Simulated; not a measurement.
The numbers below are computed, except where a source is named.
Question: The polonium ion Po29+, 55 electrons, occupied as [Kr] 4d10 4f9 (the NIST ground configuration). Code: a radial shooting solver on a logarithmic mesh with Libxc functionals. Model: scalar-relativistic Kohn-Sham, PBEsol, spin-polarised, spherical densities, finite nucleus; open shells are filled with parallel spins first (spin-orbit coupling, left out, can overturn this in heavy ions); Fermi nuclear charge, rms radius 5.5628 fm. Some entries of the table are withheld. Estimate them.

orbital  occ.  eigenvalue (eV)  <r^2> (bohr^2)  <1/r> (bohr^-1)
1s down     1        -94117.94       0.0003358            105.1
1s up       1        -94117.92       0.0003358            105.1
2s up       1        -17751.90        0.005076            24.72
2s down     1        -17751.63        0.005076            24.72
2p up       3        -15288.37        0.004358            21.54
2p down     3        -15288.16        0.004358            21.54
3s up       1        -5005.363         0.03249            9.174
3s down     1        -4999.508         0.03244            9.182
3p up       3        -4302.961         0.03380            8.257
3p down     3        -4296.947         0.03374            8.265
3d up       5        -3608.428         0.02797            7.733
3d down     5        -3603.780         0.02791            7.741
4s up       1        -1821.845          0.1468            4.077
4s down     1        -1813.174          0.1471            4.071
4p up       3        -1583.554          0.1649            3.689
4p down     3        -1575.343          0.1653            3.682
4d up       5        -1318.058          0.1752            3.379
4d down     5        -1309.949          0.1759            3.371
4f up       7              (1)          0.1658            3.093
4f down     2              (2)          0.1671            3.085

Answer: 
(1) 4f up eigenvalue (eV): -1033.793
(2) 4f down eigenvalue (eV): -1024.739

Cost: the run behind this needed 0.22 s of wall time on one thread (processor not recorded).
